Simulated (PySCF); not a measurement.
Two species compared at the same levels of theory.

First species: C4H10FSe (charge +1).
InChI=1S/C4H10FSe/c1-6(2)4-3-5/h3-4H2,1-2H3/q+1

Second species: C₅H₁₂AsNO.
SMILES: `C[AsH]CC(=O)N(C)C`

Levels: CAM-B3LYP/def2-SVPD for HOMO energy, LUMO energy, HOMO–LUMO gap, static isotropic polarisability and electronic spatial extent ⟨r²⟩ about the centre of nuclear charge; TDDFT CAM-B3LYP/def2-SVPD for lowest singlet excitation; TDA CAM-B3LYP/def2-SVPD for lowest triplet excitation (Tamm–Dancoff); ΔSCF CAM-B3LYP/def2-SVPD for vertical ionisation energy; PBE0-D3(BJ)/def2-SVP for rotational constant A and rotational constant C. Geometries: PBE0-D3(BJ)/def2-SVP. Each species is one conformer at its optimised geometry, gas phase, non-relativistic unless stated; the electronic structure was computed with PySCF and density fitting.

The conformers computed, where there is a choice (atom-mapped SMILES and torsion angles):
- `[CH3:1][Se+:2]([CH3:3])[CH2:4][CH2:5][F:6]`: C1–Se2–C4–C5 -84°, Se2–C4–C5–F6 53°
- `[CH3:1][AsH:2][CH2:3][C:4](=[O:5])[N:6]([CH3:7])[CH3:8]`: C1–As2–C3–C4 76°, As2–C3–C4–O5 -8°, C3–C4–N6–C7 3°

```
                                                         property   column X    column Y
                                                      HOMO energy  -15.10 eV    -7.97 eV
                                                      LUMO energy   -3.97 eV     0.97 eV
                                                    HOMO–LUMO gap   11.13 eV     8.94 eV
                                        lowest singlet excitation    7.63 eV     5.82 eV
                         lowest triplet excitation (Tamm–Dancoff)    6.41 eV     5.14 eV
                                  static isotropic polarisability    71.5 au    105.9 au
                                       vertical ionisation energy   15.96 eV     8.75 eV
electronic spatial extent ⟨r²⟩ about the centre of nuclear charge  920 bohr²  1861 bohr²
                                            rotational constant A  4.157 GHz   3.211 GHz
                                            rotational constant C  1.334 GHz   0.616 GHz
```

Which column belongs to which species?

Column X is the first species and column Y the second. The first has 16 atoms and 76 electrons, the second 20 and 90; their charges are +1 and 0, their HOMO energies -15.10 eV and -7.97 eV.

How does each property change from the first species to the second?

HOMO energy +7.13 eV; LUMO energy +4.94 eV; HOMO–LUMO gap -2.19 eV; lowest singlet excitation -1.81 eV; lowest triplet excitation (Tamm–Dancoff) -1.27 eV; static isotropic polarisability +34.4 au; vertical ionisation energy -7.21 eV; electronic spatial extent ⟨r²⟩ about the centre of nuclear charge +941 bohr²; rotational constant A -0.946 GHz; rotational constant C -0.718 GHz.

On the first: No computed singlet falls in the visible range (750 to 380 nm, 1.65 to 3.26 eV); S1 lies 4.37 eV above its blue end. The ΔSCF ionisation energy exceeds −ε(HOMO) by 0.86 eV with CAM-B3LYP. The calculation is non-relativistic and has no spin–orbit coupling, an omission that weighs most on selenium.

On the second: The ΔSCF ionisation energy exceeds −ε(HOMO) by 0.78 eV with CAM-B3LYP. The principal polarisabilities are 87.7, 99.2 and 130.9 au; their mean is the isotropic value. Relativistic effects, spin–orbit coupling among them, are left out although an element past zinc is present.

Wall times with 16 to 20 atoms in the input: PBE0-D3(BJ)/def2-SVP geometry optimisation (2 runs), 99 s to 4.9 min each; TDDFT CAM-B3LYP/def2-SVPD (2 runs), 7.1 to 11 min each. They ran on one thread of Arm Neoverse V2 (where recorded). The times give a sense of scale, and aren't a controlled comparison. Some hosts were shared, so the times are rough.
